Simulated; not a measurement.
V2+, 21 electrons, occupied as [Ar] 3d3 (the NIST ground configuration).

Calculated with a radial shooting solver on a logarithmic mesh with Libxc functionals: Dirac Kohn-Sham, revPBE, spin-unpolarised, spherical densities, finite nucleus; open shells fill j = l - 1/2 first; Fermi nuclear charge, rms radius 3.6002 fm.

Energy parts (hartree):
| part | energy |
|---|---|
| total | -948.34745 |
| kinetic | 958.56260 |
| electron-nucleus | -2245.91244 |
| Hartree | 383.94191 |
| exchange-correlation | -44.93952 |

Orbitals (lengths in bohr, moments of r in powers of bohr; <r^-3> diverges for s and p1/2):
orbital  occ.  eigenvalue (hartree)  <r^-3>       <r^4>  <1/r>
1s1/2       2             -197.7474       -  0.00009064  22.85
2s1/2       2             -22.74502       -     0.02212  4.815
2p1/2       2             -19.25868       -     0.01718  4.749
2p3/2       4             -18.99772   304.8     0.01778  4.683
3s1/2       2              -3.18754       -       1.742  1.486
3p1/2       2              -2.24381       -       2.508  1.360
3p3/2       4              -2.21339   35.78       2.590  1.346
3d3/2       3              -0.78024   2.764       11.92  1.006
3d5/2       0              -0.77764   2.729       12.05  1.003

The highest occupied level is 3d3/2 at -21.231 eV. The electron density at the nucleus is 9888 e/bohr^3. The density falls to 0.001 e/bohr^3 at r = 3.16 bohr. For comparison, the ionisation energy in NIST's Atomic Spectra Database is 29.311 eV (measured). In exact Kohn-Sham theory the highest level is minus the ionisation energy, but local and semilocal functionals leave it too shallow, through self-interaction and a potential that decays too fast; potentials with the right tail come closer.

Beside tabulated values, note that spin-unpolarised runs miss the spin-polarisation part of the exchange energy of open shells.

The calculation behind this needed 0.1 s of wall time on one thread (processor not recorded).
